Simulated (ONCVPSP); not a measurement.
# Logarithmic derivatives: Ni (Z = 28), ONCV

Ni (Z = 28), optimised norm-conserving Vanderbilt (ONCV), made with ONCVPSP 4.0.1 (PBE, non-relativistic). Core [Ne], reference 3s2 3p6 3d8 (charge +2). Waves: 3s: rc 0.75 bohr, ncon 3, nbas 6, qcut 8.7 1/bohr, 2 projectors, debl 0.7 Ha; 3p: rc 1.25 bohr, ncon 5, nbas 9, qcut 11.6 1/bohr, 2 projectors, debl 1.7 Ha; 3d: rc 1.60 bohr, ncon 4, nbas 8, qcut 9.8 1/bohr, 3 projectors, debl 3.4 Ha. Local part: polynomial inside 0.65 bohr (lpopt 2, dvloc0 0 Ha). Core correction: Teter function, fcfact 3.75, rcfact 1.

In the s channel the program set the typed energies aside and used -4.689, 0.250 Ha. In the p channel the program set the typed energies aside and used -3.317, 0.250 Ha.

The phase is arctan(r·R′/R) of the radial function R(r), unwrapped; energies in Ha, scanned from -6 to 5 Ha. A pole is an energy at which the radial function vanishes at the test radius. The pseudo phase is shifted by a multiple of π to meet the all-electron one at the reference energy, and phase errors are pseudo minus all-electron; the curves can meet again beyond the range given. Levels narrower than the energy grid can be missing from the lists of poles.

Question: For each channel, where are the poles, and over which energies does the pseudopotential scatter like the atom?

Answer:

| channel | radius (bohr) | reference energy (Ha) | poles, all-electron | poles, pseudo | unbroken range about the reference energy with phases within 0.05 rad | phase error 1 Ha above the reference energy (rad) |
| --- | --- | --- | --- | --- | --- | --- |
| s | 0.76 | -4.69 | 4.92 | 4.91 | the whole range | +0.000 |
| p | 1.27 | -3.32 | -2.52 | -2.52 | the whole range | -0.000 |
| d | 1.63 | -1.05 | -0.69 | -0.69 | the whole range | -0.000 |

Phases in the p channel:

| E (Ha) | all-electron | pseudo |
| --- | --- | --- |
| -5.96 | 1.088 | 1.088 |
| -5.68 | 1.038 | 1.038 |
| -5.40 | 0.972 | 0.972 |
| -5.12 | 0.876 | 0.876 |
| -4.84 | 0.729 | 0.729 |
| -4.56 | 0.486 | 0.486 |
| -4.28 | 0.078 | 0.078 |
| -4.00 | -0.467 | -0.467 |
| -3.72 | -0.919 | -0.919 |
| -3.44 | -1.196 | -1.196 |
| -3.16 | -1.363 | -1.363 |
| -2.88 | -1.473 | -1.473 |
| -2.60 | -1.552 | -1.552 |
| -2.32 | -1.612 | -1.612 |
| -2.04 | -1.662 | -1.662 |
| -1.76 | -1.705 | -1.705 |
| -1.48 | -1.744 | -1.744 |
| -1.20 | -1.782 | -1.782 |
| -0.92 | -1.820 | -1.820 |
| -0.64 | -1.859 | -1.859 |
| -0.36 | -1.901 | -1.901 |
| -0.08 | -1.947 | -1.947 |
| 0.20 | -2.000 | -2.000 |
| 0.48 | -2.061 | -2.061 |
| 0.76 | -2.135 | -2.135 |
| 1.04 | -2.227 | -2.227 |
| 1.32 | -2.342 | -2.342 |
| 1.60 | -2.490 | -2.490 |
| 1.88 | -2.679 | -2.679 |
| 2.16 | -2.911 | -2.911 |
| 2.44 | -3.173 | -3.174 |
| 2.72 | -3.436 | -3.437 |
| 3.00 | -3.668 | -3.669 |
| 3.28 | -3.856 | -3.857 |
| 3.56 | -4.003 | -4.004 |
| 3.84 | -4.117 | -4.117 |
| 4.12 | -4.205 | -4.206 |
| 4.40 | -4.276 | -4.277 |
| 4.68 | -4.333 | -4.333 |
| 4.96 | -4.380 | -4.380 |

The ONCVPSP run behind this needed 5.5 s of wall time on one thread (processor not recorded).
